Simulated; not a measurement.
Coulomb parameter of the 5f shell of the einsteinium ion Es2+ in the model configuration [Rn] 5f9.5 6d1.5, as a second difference U = [E(n + 1) + E(n - 1) - 2 E(n)] / (1)^2 with all orbitals relaxed. "Bare": the charge of the atom changes with n. "Screened": the 6d shell takes up the change at fixed total charge, which measures U(5f,5f) + U(6d,6d) - 2 U(5f,6d). Calculated with a radial shooting solver on a logarithmic mesh with Libxc functionals: Dirac Kohn-Sham, LDA (Slater exchange, Perdew-Wang correlation), spin-unpolarised, spherical densities, finite nucleus; open shells are shared between the two j in proportion to 2j + 1; Fermi nuclear charge, rms radius 5.85 fm (estimated from 0.836 A^(1/3) + 0.57 fm).

[
 {"case": "start", "configuration": "[Rn] 5f9.5 6d1.5", "E - E(n) (eV)": "0.000"},
 {"case": "bare +1", "configuration": "[Rn] 5f10.5 6d1.5", "E - E(n) (eV)": "-18.824"},
 {"case": "bare -1", "configuration": "[Rn] 5f8.5 6d1.5", "E - E(n) (eV)": "33.105"},
 {"case": "screened +1", "configuration": "[Rn] 5f10.5 6d0.5", "E - E(n) (eV)": "-8.530"},
 {"case": "screened -1", "configuration": "[Rn] 5f8.5 6d2.5", "E - E(n) (eV)": "11.605"}
]

U(bare) = 14.281 eV, U(screened by 6d) = 3.075 eV.

Time and hardware: 5 timed runs behind this took 0.28 to 0.3 s of wall time each (median 0.28 s), on one thread of Arm Neoverse N1. The hosts were shared with other jobs, which can slow a run.
